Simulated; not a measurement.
Reaction (ligand exchange at the Si–C bond): `[SiH3]CSSS` + `[OH][Ga]([Cl])[Cl]` → `[SiH3][O][Ga]([Cl])[Cl]` + `CSSS`

Program: an electronic-structure code. Geometries: PBE0-D4/def2-TZVP. ΔE: electronic, gas phase. CCSD(T)/CBS is the MP2 limit (def2-TZVPP, def2-QZVPP) plus CCSD(T) − MP2 in def2-TZVPP, frozen cores. DFT in def2-TZVPP. B3LYP here is the variant with VWN-RPA as its local correlation; programs differ in this. For Ga outer-core shells are correlated without core-valence functions, which leaves a few kJ/mol of doubt a bond. Scalar relativity is left out up to krypton. Each species was taken in one conformer, which may not be the lowest.

`[SiH3]CSSS`:

Z-matrix (Å, degrees):
```
Si
C 1 1.883
H 1 1.483 2 110.7
H 1 1.484 2 108.7 3 120.6
H 1 1.489 2 109.3 3 -120.1
S 2 1.812 1 113.5 3 -59.4
H 2 1.093 1 113.2 3 65.7
H 2 1.095 1 109.3 3 -175.5
S 6 2.027 2 104.0 1 68.0
S 9 2.056 6 107.3 2 81.9
H 10 1.347 9 98.0 6 -92.8
```

`[OH][Ga]([Cl])[Cl]`:

Z-matrix (Å, degrees):
```
Ga
O 1 1.765
Cl 1 2.123 2 120.6
Cl 1 2.109 2 118.8 3 -180.0
H 2 0.961 1 112.9 3 -0.1
```

`[SiH3][O][Ga]([Cl])[Cl]`:

```xyz
8

Si   -0.553   -1.272   -0.446
O    -0.106    0.301   -0.587
Ga    0.624    1.567    0.381
Cl    1.195    1.191    2.383
Cl    0.919    3.464   -0.492
H    -0.569   -1.696    0.979
H     0.404   -2.125   -1.196
H    -1.913   -1.429   -1.022
```

`CSSS`:

Z-matrix (Å, degrees):
```
C
S 1 1.801
H 1 1.089 2 110.8
H 1 1.092 2 106.4 3 -119.0
H 1 1.090 2 110.2 3 122.8
S 2 2.030 1 102.8 3 -58.1
S 6 2.056 2 107.7 1 -80.3
H 7 1.347 6 98.3 2 -85.2
```

```
             level  ΔE (kJ/mol)  difference from CCSD(T)/CBS
         r2SCAN-D4       -102.5                          1.5
          B3LYP-D4       -106.2                         -2.2
           ωB97M-V       -103.3                          0.7
               PBE        -90.6                         13.4
            r2SCAN       -103.3                          0.7
              PBE0        -98.6                          5.4
             B3LYP       -111.0                         -7.0
     HF/def2-TZVPP       -136.6                        -32.6
    MP2/def2-TZVPP       -105.9                         -1.9
   CCSD/def2-TZVPP       -110.9                         -6.9
CCSD(T)/def2-TZVPP       -106.1                         -2.1
     HF/def2-QZVPP       -138.2                        -34.2
    MP2/def2-QZVPP       -105.3                         -1.3
      HF/CBS(def2)       -138.5                        -34.5
     MP2/CBS(def2)       -103.8                          0.2
    CCSD/CBS(def2)       -108.7                         -4.7
       CCSD(T)/CBS       -104.0                            0
```

Largest T1 diagnostic among the species: 0.014.

In def2-TZVPP, CCSD(T) changes the Hartree–Fock value by +30.5 kJ/mol (the triples alone add +4.8 kJ/mol) and MP2 changes it by +30.6 kJ/mol. From PBE to PBE0 (25 % exact exchange), in def2-TZVPP and without D4, ΔE moves by −8.0 kJ/mol. The D4 term adds +4.8 kJ/mol with B3LYP and +2.6 kJ/mol with PBE0; it sums over pairs of atoms, weighted by their polarisabilities, and B3LYP, whose exchange is more repulsive, gets the larger term.

CCSD(T)/CBS has its own doubt, a few kJ/mol and more with outer-core shells, so smaller differences from it don't rank the levels.

Wall-clock times of runs on species here (5 to 11 atoms): PBE0-D4/def2-TZVPP single point (4 runs), 4.5 to 6 s each; B3LYP-D4/def2-TZVPP single point (4 runs), 6.5 to 9.5 s each; B97M-V/def2-TZVPP single point (3 runs), 11 to 17 s each; MP2/def2-QZVPP single point (4 runs), 23 to 42 s each; PBE0-D4/def2-TZVP relaxation (4 runs), 34 to 60 s each; CCSD(T)/def2-TZVPP single point (4 runs), 91 s to 4.4 min each. They ran on 2 to 4 threads of Arm Neoverse V1 (where recorded). Some hosts were shared, and the program was a development build.
